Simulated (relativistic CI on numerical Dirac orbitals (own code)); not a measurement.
# Forbidden transitions in Cn LXX

Computed by Dirac-Coulomb-Breit CI, KLI orbitals optimised for each configuration, QED by a radiative potential, unscaled Slater integrals (own radial code, finite nucleus).

Configurations in the expansion (outside the closed core [Ar] 3d10): 4s²4p⁶4d⁷, 4s²4p⁶4d⁶4f, 4s²4p⁵4d⁸, 4s²4p⁵4d⁷4f, 4s4p⁶4d⁸, 4s4p⁶4d⁷4f, 4s²4p⁶4d⁶5s, 4s²4p⁶4d⁵4f5s, 4s²4p⁶4d⁶5p, 4s²4p⁵4d⁷5s, 4s²4p⁶4d⁶5f, 4s²4p⁶4d⁵5s5p, 4p⁶4d⁸4f, 4s²4p⁶4d⁶6s, 4s4p⁶4d⁷5s, 4p⁶4d⁹, 4p⁵4d¹⁰, 4p⁵4d⁹4f, 4s²4p⁶4d⁵5s², 4s²4p⁶4d⁴4f5s², 4s²4p⁵4d⁵4f5s², 4s4p⁶4d⁵4f5s², 4p⁶4d⁸5s, 4p⁵4d⁹5s, 4p⁵4d⁸4f5s, 4p⁶4d⁷5s², 4p⁶4d⁶4f5s², 4p⁵4d⁸5s², 4p⁵4d⁷4f5s². Double excitations out of closed p, d and f shells are left out; levels of such configurations are missing from the list, as are those of other unlisted configurations, and high levels can miss mixing partners.

| λ vac (nm) | Lower | Upper | Type | A (s⁻¹) | gf | Branching (%) |
| --- | --- | --- | --- | --- | --- | --- |
| 7.1090 | 4s²4p⁶4d⁷ ⁴P5/2 [7] | 4s²4p⁶4d⁷ ²D5/2 [18] | M1 | 1.36e+07 | 6.19e-05 | 28.8 |
| 7.2800 | 4s²4p⁶4d⁶4f ⁴I°15/2 [33] | 4s²4p⁶4d⁶4f ⁴I°13/2 [148] | M1 | 1.03e+07 | 1.15e-04 | 16.2 |
| 7.3410 | 4s²4p⁶4d⁷ ²D5/2 [3] | 4s²4p⁶4d⁷ ²D3/2 [12] | M1 | 1.00e+07 | 3.23e-05 | 74.1 |
| 7.5191 | 4s²4p⁶4d⁷ ⁴F7/2 [4] | 4s²4p⁶4d⁷ ²G7/2 [17] | M1 | 1.18e+07 | 8.03e-05 | 28.4 |
| 7.5202 | 4s²4p⁶4d⁷ ²F5/2 [11] | 4s²4p⁶4d⁷ ²D5/2 [18] | M1 | 1.43e+07 | 7.28e-05 | 30.2 |
| 7.6362 | 4s²4p⁶4d⁷ ⁴F5/2 [13] | 4s²4p⁶4d⁷ ²D3/2 [45] | M1 | 6.07e+07 | 2.12e-04 | 61.1 |
| 7.7290 | 4s²4p⁶4d⁷ ⁴F9/2 [5] | 4s²4p⁶4d⁷ ²G7/2 [17] | M1 | 1.62e+07 | 1.16e-04 | 38.8 |
| 7.7915 | 4s²4p⁶4d⁷ ⁴P3/2 [14] | 4s²4p⁶4d⁷ ²D3/2 [45] | M1 | 3.11e+07 | 1.13e-04 | 31.3 |
| 7.8081 | 4s²4p⁶4d⁷ ⁴F9/2 [5] | 4s²4p⁶4d⁷ ²H9/2 [15] | M1 | 2.31e+07 | 2.11e-04 | 55.5 |
| 7.9132 | 4s²4p⁶4d⁷ ⁴F7/2 [4] | 4s²4p⁶4d⁷ ⁴F5/2 [13] | M1 | 6.38e+07 | 3.59e-04 | 80.9 |
| 7.9488 | 4s²4p⁶4d⁷ ⁴F9/2 [1] | 4s²4p⁶4d⁷ ⁴F9/2 [5] | M1 | 2.45e+07 | 2.32e-04 | 99.7 |
| 7.9514 | 4s²4p⁶4d⁶4f ²L°17/2 [68] | 4s²4p⁶4d⁶4f ²M°17/2 [214] | M1 | 1.35e+07 | 2.30e-04 | 67.3 |
| 7.9633 | 4s²4p⁶4d⁶4f ⁴K°13/2 [64] | 4s²4p⁶4d⁶4f ⁴L°13/2 [210] | M1 | 2.30e+07 | 3.06e-04 | 4.7 |
| 8.0371 | 4s²4p⁶4d⁷ ²P1/2 [8] | 4s²4p⁶4d⁷ ⁴P1/2 [16] | M1 | 3.81e+07 | 7.38e-05 | 74.9 |
| 8.0595 | 4s²4p⁶4d⁷ ²D5/2 [3] | 4s²4p⁶4d⁷ ²F5/2 [11] | M1 | 9.26e+06 | 5.41e-05 | 85.4 |
| 8.1242 | 4s²4p⁶4d⁷ ²H11/2 [9] | 4s²4p⁶4d⁷ ²H9/2 [15] | M1 | 1.47e+07 | 1.45e-04 | 35.2 |
| 8.1287 | 4s²4p⁶4d⁶4f ⁴I°15/2 [33] | 4s²4p⁶4d⁶4f ⁴H°13/2 [122] | M1 | 1.87e+07 | 2.60e-04 | 3.1 |
| 8.1414 | 4s²4p⁶4d⁷ ⁴P3/2 [6] | 4s²4p⁶4d⁷ ⁴P3/2 [14] | M1 | 3.38e+07 | 1.34e-04 | 49.9 |
| 8.1665 | 4s²4p⁶4d⁷ ²P3/2 [2] | 4s²4p⁶4d⁷ ²P1/2 [8] | M1 | 2.99e+07 | 5.98e-05 | 99.6 |
| 8.1837 | 4s²4p⁶4d⁷ ⁴F9/2 [1] | 4s²4p⁶4d⁷ ⁴F7/2 [4] | M1 | 4.09e+07 | 3.29e-04 | 89.4 |
| 8.2103 | 4s²4p⁶4d⁷ ²P3/2 [2] | 4s²4p⁶4d⁷ ⁴P5/2 [7] | M1 | 1.23e+07 | 7.45e-05 | 48.7 |
| 8.2261 | 4s²4p⁶4d⁷ ⁴P5/2 [7] | 4s²4p⁶4d⁷ ⁴P3/2 [14] | M1 | 3.16e+07 | 1.28e-04 | 46.6 |
| 8.2760 | 4s²4p⁶4d⁷ ²D3/2 [12] | 4s²4p⁶4d⁷ ²D5/2 [18] | M1 | 1.12e+07 | 6.89e-05 | 23.6 |
| 8.2964 | 4s²4p⁶4d⁷ ²P3/2 [2] | 4s²4p⁶4d⁷ ⁴P3/2 [6] | M1 | 2.04e+07 | 8.43e-05 | 46.9 |
| 8.3183 | 4s²4p⁶4d⁷ ⁴P3/2 [6] | 4s²4p⁶4d⁷ ⁴F5/2 [13] | M1 | 8.78e+06 | 5.46e-05 | 11.1 |
| 8.4391 | 4s²4p⁶4d⁶4f ⁴I°15/2 [33] | 4s²4p⁶4d⁶4f ⁶H°15/2 [110] | M1 | 2.39e+07 | 4.09e-04 | 94.9 |
| 8.5922 | 4s²4p⁶4d⁷ ²D5/2 [3] | 4s²4p⁶4d⁷ ⁴P5/2 [7] | M1 | 1.28e+07 | 8.47e-05 | 50.6 |
| 8.6865 | 4s²4p⁶4d⁷ ²D5/2 [3] | 4s²4p⁶4d⁷ ⁴P3/2 [6] | M1 | 2.31e+07 | 1.04e-04 | 53.0 |
| 8.7282 | 4s²4p⁶4d⁶4f ⁴H°13/2 [31] | 4s²4p⁶4d⁶4f ⁶G°13/2 [105] | M1 | 1.66e+07 | 2.65e-04 | 3.0 |
| 9.1771 | 4s²4p⁶4d⁷ ²D5/2 [3] | 4s²4p⁶4d⁷ ⁴F7/2 [4] | M1 | 4.80e+06 | 4.85e-05 | 10.5 |

Terms are leading LS components. Brackets give the number of a level in order of energy, since labels repeat. The list gives strong lines, with weight on those to low levels, among the lowest 400 of 10512 levels, so that lines to higher ones, which can be the strongest, are missing. Levels whose partners in the same complex of configurations lie outside the list can be far off, and so can their lines. Rates are taken at the computed energies, electric ones in the length gauge.

At this charge energies of transitions that change n are usually good to better than 1 %, and those within a shell (Δn = 0) to a few per cent.

LS names give the leading component of a level, which can be under half, so a name can repeat, a term be missing and a line seem to break the LS rules.

Time and hardware: the calculation behind this needed 21 s of wall time on one thread of Arm Neoverse N1. The host was shared, so the time is rough.
